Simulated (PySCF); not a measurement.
One of the candidates below gave these computed data.

All candidates are C6H10O3S.

* NMR, other nuclei: isotropic shieldings of nuclei other than C and H, by class: 88 (2 O), 124 (1 O), 177 (1 S) ppm [GIAO PBE0/pcSseg-1]
* Dipole: 4.06 D [PBE0/pcSseg-1]
* 13C NMR: chemical shifts (computed TMS as zero) by class: 79.5 (1 C), 47.8 (2 C), 39.4 (1 C), 29.2 (2 C) ppm [GIAO PBE0/pcSseg-1]
* Rotational structure: rotational constants A, B, C: 2.579, 0.882, 0.859 GHz [GFN2-xTB]
* 1H NMR: chemical shifts (computed TMS as zero) by class: 4.63 (1 H), 3.01 (1 H), 2.99 (1 H), 2.89 (2 H), 1.83 (2 H), 1.77 (2 H), 1.10 (1 H) ppm [GIAO PBE0/pcSseg-1]

Electronic properties: PySCF, gas phase, density fitting. Levels stand in brackets. Geometry: GFN2-xTB, one conformer, isolated molecule. NMR values are class means; diastereotopic atoms form classes of their own.

Task: Which candidate is it?
A. `O=S(=O)(O)[C@H]1[C@@H]2CC[C@H]1C2`
B. `C=C[C@@H]1C[C@H](OC)S1(=O)=O`
C. `C[C@@H]1[C@H]2C[C@]1(S(=O)(=O)O)C2`

Result: A. It is `O=S(=O)(O)[C@H]1[C@@H]2CC[C@H]1C2`. Numbering: `[O:1]=[S:2](=[O:3])([OH:4])[C@H:5]1[C@@H:6]2[CH2:7][CH2:8][C@H:9]1[CH2:10]2`. 6 carbons fall into 4 classes; from least to most shielded: ring sp3 carbon bound to sulfur [C5] (79.5 ppm), sp3 carbon at a ring junction [C6/C9] (47.8 ppm, 2 C), four-membered-ring carbon [C10] (39.4 ppm), ring CH2 carbon [C7/C8] (29.2 ppm, 2 C). Hydrogen classes from least to most shielded: 1 H on a hydroxyl oxygen, O4 (4.63 ppm), 1 H on a four-membered-ring carbon, C10 (3.01 ppm), 1 H on an sp3 carbon bound to sulfur, C5 (2.99 ppm), 2 H on 2 like atoms (sp3 carbon at a ring junction), C6/C9 (2.89 ppm), 2 H on 2 ring CH2 carbons, C7/C8 (1.83 ppm), 2 H on 2 ring CH2 carbons, C7/C8 (1.77 ppm), 1 H on a four-membered-ring carbon, C10 (1.10 ppm). The other shieldings belong to: 88 ppm, sulfonyl oxygen [O1/O3]; 124 ppm, hydroxyl oxygen [O4]; 177 ppm, sulfonyl sulfur [S2]. The optimised geometry has point group C1 and is an asymmetric top.

The others, at the same levels:
- `C=C[C@@H]1C[C@H](OC)S1(=O)=O` fails: it has 6 carbon classes against 4; its computed 13C shifts are 140.5 (1 C), 129.2 (1 C), 115.2 (1 C), 81.7 (1 C), 61.5 (1 C), 29.3 (1 C) ppm, 1H shifts are 6.06 (1 H), 5.68 (1 H), 5.62 (1 H), 5.07 (1 H), 4.11 (1 H), 3.83 (3 H), 2.60 (1 H), 1.91 (1 H) ppm and rotational constant A is 2.074 GHz (against 2.579 GHz).
- `C[C@@H]1[C@H]2C[C@]1(S(=O)(=O)O)C2` fails: it has 6 carbon classes against 4; its computed 13C shifts are 60.5 (1 C), 56.4 (1 C), 53.2 (1 C), 48.0 (1 C), 28.6 (1 C), 12.8 (1 C) ppm, 1H shifts are 4.41 (1 H), 2.53 (1 H), 2.52 (1 H), 2.32 (1 H), 2.16 (1 H), 2.01 (1 H), 2.00 (1 H), 1.39 (3 H) ppm and rotational constant A is 1.947 GHz (against 2.579 GHz).

Each candidate is one conformer, not necessarily the lowest. Dipoles, sizes and rotational constants follow the conformer. The torsions of the flexible species, by atom-mapped SMILES:
- `[CH2:1]=[CH:2][C@@H:3]1[CH2:4][C@H:5]([O:6][CH3:7])[S:8]1(=[O:9])=[O:10]`: C1–C2–C3–C4 -145°, C4–C5–O6–C7 -171°
- `[CH3:1][C@@H:2]1[C@H:3]2[CH2:4][C@:5]1([S:6](=[O:7])(=[O:8])[OH:9])[CH2:10]2`: C4–C5–S6–O7 -66°, H–O9–S6–C5 113°

The conformers of `O=S(=O)(O)[C@H]1[C@@H]2CC[C@H]1C2` aren't listed.

Timing: 3 timed runs behind this (PBE0/pcSseg-1 NMR shielding; inputs of 20 atoms) took 49 to 52 s of wall time each, on one thread of Arm Neoverse V1 (where recorded). Some hosts were shared with other jobs.
